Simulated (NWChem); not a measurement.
System: CH5NOSi2; SMILES [SiH3][Si@H]1N=CO1

```xyz
10

Si    -0.0058     2.0193     0.2542
Si     0.0814    -0.1525    -0.6305
N      1.1333    -1.3465     0.1803
C      0.0150    -1.8829     0.5250
O     -1.1166    -1.2347     0.0654
H     -0.0535     1.9500     1.7372
H      1.2034     2.7747    -0.1709
H     -1.2170     2.7218    -0.2494
H      0.0685    -0.2032    -2.1165
H     -0.1497    -2.7767     1.1321
```
Atoms are numbered in this order, from 1.

Program: NWChem. Pople sets run with spherical d functions. Coordinates come from a B3LYP/6-31G* (spherical d) optimisation. Total energies of different functionals are on different scales.

| level | energy (Ha) | highest occupied level (eV) | orbital gap (eV) | dipole (D) |
|---|---|---|---|---|
| B3LYP/6-31G* | -750.0661 | -7.35 | 6.37 | 1.49 |
| PBE/6-31G* | -749.5337 | -6.09 | 4.40 | 1.48 |
| KT2/6-31G* | -757.7591 | … | … | 1.44 |
| LC-wPBE (HJS exchange hole, range parameter 0.4 per bohr)/6-31G* | -749.6795 | -10.46 | 11.84 | 1.51 |
| PBE0/6-31G* | -749.5964 | -7.68 | 6.83 | 1.49 |
| MPW1K/6-31G* | -749.9941 | -8.83 | 8.58 | 1.49 |
| TPSS/6-31G* | -750.1087 | -6.21 | 4.68 | 1.43 |

Problem. Complete the blanks.

Solution. 
- KT2/6-31G*, highest occupied level (eV): -6.27
- KT2/6-31G*, orbital gap (eV): 4.49
